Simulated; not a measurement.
Z-matrix (Å, degrees):
```
Al
P 1 2.3275
H 2 1.4398 1 103.41
P 1 2.3455 2 111.82 3 -169.66
H 4 1.4344 1 106.71 2 176.27
P 1 2.3569 2 111.60 3 68.20
H 6 1.4351 1 103.70 2 -69.09
H 6 1.4368 7 96.97 1 106.36
Al 2 2.3725 3 104.32 1 -117.22
H 9 1.5980 2 117.04 3 -61.98
P 9 2.3592 10 116.24 2 128.26
Al 11 2.3482 9 115.84 10 55.66
H 12 1.5918 11 125.72 9 -106.15
H 12 1.7102 13 112.29 11 122.95
Al 14 1.8587 12 112.44 13 123.73
H 15 1.5961 14 92.08 12 -137.78
Al 11 2.3595 12 98.42 13 124.63
H 17 1.5956 11 118.41 12 -53.22
P 15 2.4047 16 127.50 14 -84.62
H 19 1.4314 15 107.41 16 -10.31
Al 19 2.3554 20 109.72 15 141.20
H 21 1.5923 19 119.83 20 46.78
P 21 2.3804 22 117.68 19 -123.27
H 23 1.4349 21 106.77 22 -54.10
Al 23 2.3433 24 105.42 21 121.47
P 25 2.3414 23 111.20 24 178.08
H 26 1.4352 25 104.77 23 169.78
P 25 2.3939 26 111.62 27 -73.03
H 28 1.4318 25 108.86 26 66.38
H 28 1.4319 29 98.94 25 -110.92
P 25 2.4183 26 110.57 27 48.27
H 31 1.4305 25 110.13 26 -171.96
H 31 1.4307 32 98.87 25 -115.03
Al 31 2.4304 32 111.36 33 -114.24
H 34 1.5941 31 113.93 32 51.72
P 34 2.3818 35 124.98 31 -120.21
H 36 1.4349 34 100.98 35 -54.02
H 36 1.4364 37 96.13 34 -103.39
P 34 2.4153 35 115.80 31 113.21
H 39 1.4319 34 107.91 35 -46.38
H 39 1.4319 40 97.85 34 -109.00
Al 4 2.4493 5 111.01 1 -115.64
H 42 1.5971 4 106.63 5 -60.50
P 42 2.3536 43 117.56 4 110.21
Al 44 2.3821 42 122.68 43 169.34
H 45 1.5988 44 129.34 42 160.65
H 45 1.9497 46 87.75 2 -175.26
Al 47 1.6852 45 107.28 46 138.90
H 48 1.5974 47 114.85 45 -134.36
P 42 2.3927 43 112.00 4 -120.93
H 50 1.4338 42 105.12 43 58.65
P 48 2.3986 49 115.84 47 116.96
H 52 1.4323 48 106.48 49 -25.47
Al 52 2.3860 53 104.51 48 113.80
H 54 1.5973 52 121.58 53 -9.70
H 54 1.6903 55 114.12 52 -121.71
Al 56 1.9077 54 108.72 55 -134.10
H 57 1.6001 56 89.00 54 137.01
P 57 2.4014 58 126.96 56 83.26
H 59 1.4307 57 108.70 58 12.64
Al 44 2.4065 42 116.61 43 -47.31
H 61 1.6062 44 111.58 42 41.00
H 61 1.6067 62 123.19 11 120.08
Al 52 2.4312 53 108.98 54 109.93
H 64 1.6052 52 112.27 53 79.12
H 64 1.6077 65 122.01 50 -128.87
```
Charge 0, spin multiplicity 1.

What is the computed total energy, dipole moment and vertical ionisation energy (Delta-SCF) (PBE-D3(BJ)/def2-SVP)?


```json
{
  "total_energy": "-8772.1700 Ha",
  "dipole_moment": "27.09 D",
  "vertical ionisation energy (Delta-SCF)": "6.79 eV"
}
```
